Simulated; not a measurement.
All-electron atom: the lutetium ion Lu3+ in [Xe] 4f14 (the NIST ground configuration).

Method: Dirac Kohn-Sham, PBEsol, spin-unpolarised, spherical densities, finite nucleus; Fermi nuclear charge, rms radius 5.37 fm; computed with a radial shooting solver on a logarithmic mesh with Libxc functionals.

Energy parts (eV):
part                      energy
total                 -396558.00
kinetic                441859.30
electron-nucleus      -984363.57
Hartree                154026.45
exchange-correlation    -8080.17

Orbitals (lengths in bohr, moments of r in powers of bohr; r(max) is where P^2 peaks):
orbital	occ.	eigenvalue (eV)	r(max)	<1/r>
1s1/2	2	-63146.22	0.01214	82.16
2s1/2	2	-10765.32	0.06952	19.88
2p1/2	2	-10279.08	0.05193	19.85
2p3/2	4	-9162.248	0.05846	16.96
3s1/2	2	-2459.784	0.1961	7.288
3p1/2	2	-2244.164	0.1839	7.206
3p3/2	4	-2005.979	0.1974	6.461
3d3/2	4	-1638.987	0.1552	6.352
3d5/2	6	-1586.962	0.1589	6.173
4s1/2	2	-510.5986	0.4467	3.053
4p1/2	2	-422.7599	0.4475	2.943
4p3/2	4	-368.5043	0.4763	2.683
4d3/2	4	-223.8879	0.4759	2.462
4d5/2	6	-213.9851	0.4852	2.398
5s1/2	2	-87.5818	1.043	1.147
5p1/2	2	-63.0705	1.132	1.017
5p3/2	4	-55.9632	1.219	0.9296
4f5/2	6	-37.0511	0.4658	1.850
4f7/2	8	-35.5215	0.4712	1.819

The highest occupied level is 4f7/2 at -35.521 eV. For comparison, the ionisation energy in NIST's Atomic Spectra Database is 45.25 eV (semi-empirical). In exact Kohn-Sham theory the highest level is minus the ionisation energy, but local and semilocal functionals leave it too shallow, through self-interaction and a potential that decays too fast; potentials with the right tail come closer.

The calculation behind this took 0.16 s of wall time on one thread (processor not recorded).
